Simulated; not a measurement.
Md+, configuration [Rn] 5f13 7s1. Calculated with a radial shooting solver on a logarithmic mesh with Libxc functionals: scalar-relativistic Kohn-Sham, LDA (Slater exchange, Perdew-Wang correlation), spin-polarised, spherical densities, finite nucleus; open shells are filled with parallel spins first (spin-orbit coupling, left out, can overturn this in heavy ions); Fermi nuclear charge, rms radius 5.89 fm (estimated from 0.836 A^(1/3) + 0.57 fm).

Radial electron density D(r) = 4 pi r^2 rho(r):

```
   r/bohr * D(r) (the largest magnitude, 204, reaches the edge; | marks zero)
0.0009338 |        *
 0.001096 |          *
 0.001286 |            *
 0.001509 |               *
 0.001771 |                 *
 0.002078 |                    *
 0.002439 |                        *
 0.002839 |                           *
 0.003332 |                              *
  0.00391 |                                 *
 0.004588 |                                    *
 0.005384 |                                      *
 0.006319 |                                       *
 0.007415 |                                        *
 0.008632 |                                       *
  0.01013 |                                     *
  0.01189 |                                   *
  0.01395 |                                  *
  0.01637 |                                   *
  0.01921 |                                     *
  0.02254 |                                         *
  0.02625 |                                               *
   0.0308 |                                                    *
  0.03614 |                                                      *
  0.04241 |                                                     *
  0.04977 |                                                *
  0.05841 |                                            *
  0.06854 |                                           *
   0.0798 |                                              *
  0.09364 |                                                   *
   0.1099 |                                                     *
    0.129 |                                               *
   0.1513 |                                      *
   0.1776 |                                  *
   0.2084 |                                    *
   0.2426 |                                       *
   0.2847 |                                     *
   0.3341 |                            *
   0.3921 |                   *
   0.4601 |              *
     0.54 |             *
   0.6336 |             *
   0.7377 |           *
   0.8657 |        *
    1.016 |      *
    1.192 |    *
    1.399 |   *
    1.642 | *
    1.927 |*
    2.243 |*
    2.632 *
    3.089 *
    3.625 *
    4.253 *
    4.991 *
    5.858 *
    6.819 *
    8.002 *
    9.391 *
```

D(r) has 5 maxima, at r = 0.00701, 0.0367, 0.105, 0.251, 0.562 bohr, and minima at 0.0148, 0.0653, 0.182, 0.519 bohr, inside which lie 1.80, 10.74, 30.34, 63.83 electrons.

Run time: the calculation behind this took 0.36 s of wall time on one thread (processor not recorded).
